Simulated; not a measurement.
Trial structure: Cl2Cu2, start arrangement: tetrahedron, atoms in the order Cu-Cl-Cu-Cl.

```xyz
4

Cu     0.0000     0.0000     1.3845
Cl     1.3157     0.0000    -0.4615
Cu    -0.6579     1.1395    -0.4615
Cl    -0.6579    -1.1395    -0.4615
```
Charge 0, spin multiplicity 1.

The numbers are results of PBE0-D3(BJ)/def2-TZVP, restricted, not measurements.

After 9 energy evaluations the energy has fallen by 111.6 kcal/mol and the atoms rearrange to a network that is planar, 4 bonds (2 Cl with 2 neighbours, 2 Cu with 2 neighbours). Against the start: No longer counted as a bond: Cl2–Cl4 (2.28 → 3.82 Å). Cu1–Cu3 (2.27 → 2.42 Å) is counted as a bond neither at the start nor at the end. The end point (D2h): minimum.

Final geometry:
```xyz
4

Cu     0.3490    -0.6045     0.9865
Cl     1.6531     0.9545     0.0000
Cu    -0.3490     0.6044    -0.9866
Cl    -1.6532    -0.9544     0.0001
```

Bonds are judged by distance (1.2 times the sum of covalent radii, 1.32 for bridging hydrogen, 1.5 where pieces are held stiffly; atoms across a flat four-ring of two O, N, S or halogen bridges, and doubly bridged s-block atoms, are not joined).
